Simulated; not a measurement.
A nudged elastic band was laid between two geometries of ClH + GeH4O3 (10 atoms, charge 0, multiplicity 1).

Method: RKS B3LYP-D4/def2-SVP.

- movable images: 7
- climbing image: yes
- spring: 5.0 eV/Å²
- optimiser: quadratic models (default)
- start path: through a guess of the saddle point
- force threshold: 0.05 eV/Å
- iteration limit: 60
- end points: relaxed

Image 0:

```xyz
10
Properties=species:S:1:pos:R:3
Ge 0.161 -0.474 0.204
H 0.586 -0.592 1.663
O 1.491 -0.443 -0.955
H 1.433 -1.173 -1.588
O -0.701 1.098 0.089
H -0.764 1.421 -0.822
O -0.874 -1.788 -0.387
H -1.696 -1.909 0.108
Cl 0.990 2.785 2.034
H 0.145 2.236 1.189
```

Image 8:

```xyz
10
Properties=species:S:1:pos:R:3
Ge 0.350 0.358 -0.493
H -0.896 -0.295 3.277
O 1.305 -0.169 -1.873
H 1.760 -1.007 -1.708
O -0.861 1.487 -1.082
H -1.143 1.266 -1.981
O -0.299 -1.101 0.258
H -0.595 -0.952 1.168
Cl 1.484 1.449 0.988
H -0.333 0.125 2.981
```

Task: Which bonds break or form, and what moves?

Result: Bonds broken: Ge1–H2, Cl9–H10. Bonds formed: Ge1–Cl9, H2–H10. ClH + GeH4O3 becomes ClGeH3O3 + H2.

Task: Give the energies along the band, and the barrier.

Result: The run converged. The highest image is number 4 of 0 to 8, 184.1 kJ/mol above the first end and 215.6 kJ/mol above the last; the last end lies 31.6 kJ/mol below the first. Neighbouring images differ by up to 1.3 eV, so the band resolves the path poorly. A vibrational analysis at the climbing image gives one clearly imaginary mode, 1054i cm⁻¹: a first-order saddle point. The orbitals stay closed-shell, which can raise the energy where a bond breaks towards radicals; this wasn't checked here.

| image | path coordinate (Å) | energy (kJ/mol) | Ge1–H2 (Å) | Cl9–H10 (Å) | Ge1–Cl9 (Å) |
| --- | --- | --- | --- | --- | --- |
| 0 | 0.00 | 0.0 | 1.52 | 1.31 | 3.83 |
| 1 | 0.99 | 8.7 | 1.53 | 1.30 | 3.65 |
| 2 | 1.99 | 29.5 | 1.53 | 1.29 | 3.67 |
| 3 | 2.98 | 55.8 | 1.55 | 1.30 | 3.19 |
| 4 | 3.97 | 184.1 | 1.80 | 1.64 | 2.50 |
| 5 | 4.94 | 59.1 | 2.45 | 2.23 | 2.20 |
| 6 | 5.90 | -2.5 | 3.08 | 2.58 | 2.15 |
| 7 | 6.86 | -25.2 | 3.76 | 2.74 | 2.16 |
| 8 | 7.82 | -31.6 | 4.02 | 3.00 | 2.16 |

Task: What is the geometry of the highest image?

Result: 
```xyz
10
Properties=species:S:1:pos:R:3
Ge 0.176 0.216 0.025
H 0.075 -0.121 1.788
O 1.661 -0.123 -0.856
H 1.593 -1.017 -1.226
O -0.988 1.436 -0.500
H -1.694 0.986 -0.991
O -0.662 -1.348 -0.266
H -1.354 -1.562 0.375
Cl 1.374 2.003 1.289
H 0.589 0.691 1.895
```

The run took 3.1 min on 4 threads of Arm Neoverse V2, with other jobs on the host, peak memory 0.31 GiB.
